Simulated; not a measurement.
A geometry optimisation was started from the structure below. WF5(OH) (intended: bonds 5 F–W, 1 H–O, 1 O–W), positions of F3 and O7 exchanged.

```xyz
8

W     -0.1275     0.2721    -0.0588
F     -0.9098     1.8986    -0.4092
F      0.6431    -1.3316     0.2908
F      0.7157     0.4020    -1.7132
F     -1.0337     0.2773     1.5675
F     -1.5991    -0.5326    -0.8664
O      1.2781     1.2094     0.7216
H      1.0332    -2.1952     0.4677
```
Charge 0, spin multiplicity 3.

The numbers are results of PBE0/def2-TZVP with def2 ECPs, unrestricted as run, not measurements.

After 19 energy evaluations the energy has fallen by 2.38 eV and it keeps the bonding that the shown geometry already has, which is not the intended one. The end point (Cs): minimum.

Final geometry:
```xyz
8

W     -0.2032     0.5027    -0.0881
F     -1.3246     1.8572    -0.6305
F      0.9122    -1.5006     0.4277
F      0.9440     0.6211    -1.5842
F     -0.7993     0.5070     1.7043
F     -1.2391    -0.9427    -0.6931
O      1.3399     1.1445     0.7527
H      0.3701    -2.1893     0.1112
```

Another start of this set ends 0.58 eV lower at this level (the intended structure, bonds 5 F–W, 1 H–O, 1 O–W; Cs). At the end point <S²> = 2.01. Spin–orbit coupling is left out, which matters for heavy atoms. The multiplicity was held at 3; other spin states were not computed. WF5(OH) is a d⁰ tungsten(VI) compound with a closed-shell singlet ground state, so the geometries and energies here are those of an excited triplet. Bonds are judged by distance (1.2 times the sum of covalent radii, 1.32 for bridging hydrogen, 1.5 where pieces are held stiffly; atoms across a flat four-ring of two O, N, S or halogen bridges, and doubly bridged s-block atoms, are not joined).
